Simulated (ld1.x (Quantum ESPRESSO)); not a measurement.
# Plane-wave convergence, RRKJ potential for Pm (Z = 61)

ld1.x (Quantum ESPRESSO) 7.5 input, shortened:

```
&input
   title='Pm', zed=61., rel=2, dft='PBE', iswitch=3,
   config='[Xe] 4f4 5d2 6s1 6p0', rel_dist='average'
 /
 &inputp
   pseudotype=2, tm=.false., rho0=0.001, lloc=-1, rcloc=1.85,
   nlcc=.false.
 /
3
5S  1  0   2.00   0.00  1.65  1.65  0.0
5P  2  1   6.00   0.00  2.45  2.45  0.0
5D  3  2   2.00   0.00  2.40  2.40  0.0
 &test
   configts(1)='5s2 5p6 5d2 6s1 6p0'
 /
```

Open shells are filled in proportion to 2j + 1 (rel_dist='average').

Occupied shells without a wave of their own: 6s. They enter only through the test configuration that unscreens the potential.

The pseudo-atom Hamiltonian at the reference potential is diagonalised in spherical Bessel functions j_l(qr) that vanish at 20 bohr, with q² up to the cutoff. All-electron valence levels (Ry): 5s -3.2044, 6s -0.2512, 5p1/2 -1.9345, 6p1/2 -0.0885, 5p3/2 -1.6807, 6p3/2 -0.0762, 5d3/2 -0.1520, 5d5/2 -0.1368.

Question: How do the lowest levels (Ry) of each channel move with the cutoff, and are there ghosts?

Answer:

```csv
cutoff (Ry),s #1,s #2,p1/2 #1,p1/2 #2,p1/2 #3,p3/2 #1,p3/2 #2,d3/2 #1,d5/2 #1,f #1,Σ f·Δε (mRy)
8,-2.6730,-0.2046,-1.8692,-0.0827,0.0451,-1.6494,-0.0734,-0.1198,-0.1101,0.0895,1417.4
12,-2.9032,-0.2218,-1.9309,-0.0890,0.0426,-1.6785,-0.0770,-0.1467,-0.1324,0.0894,651.6
21,-3.1585,-0.2459,-1.9340,-0.0901,0.0422,-1.6799,-0.0773,-0.1499,-0.1347,0.0894,99.9
30,-3.1876,-0.2490,-1.9341,-0.0901,0.0421,-1.6803,-0.0773,-0.1502,-0.1351,0.0894,36.2
40,-3.1903,-0.2494,-1.9342,-0.0902,0.0421,-1.6803,-0.0774,-0.1503,-0.1351,0.0894,29.9
50,-3.1987,-0.2505,-1.9342,-0.0902,0.0421,-1.6803,-0.0774,-0.1503,-0.1351,0.0894,12.2
70,-3.2041,-0.2512,-1.9342,-0.0902,0.0421,-1.6803,-0.0774,-0.1503,-0.1351,0.0894,0.5
90,-3.2042,-0.2513,-1.9342,-0.0902,0.0421,-1.6803,-0.0774,-0.1503,-0.1351,0.0894,0.3
400,-3.2043,-0.2513,-1.9342,-0.0902,0.0421,-1.6803,-0.0774,-0.1503,-0.1351,0.0894,0.0
```

Result: no extra level below or beside the all-electron valence levels (s, p1/2, p3/2, d3/2, d5/2, f tested); 10 mRy is reached at 55 Ry and 1 mRy at 70 Ry.

The calculation behind this took 3.2 s (wall time) on one thread (processor not recorded).
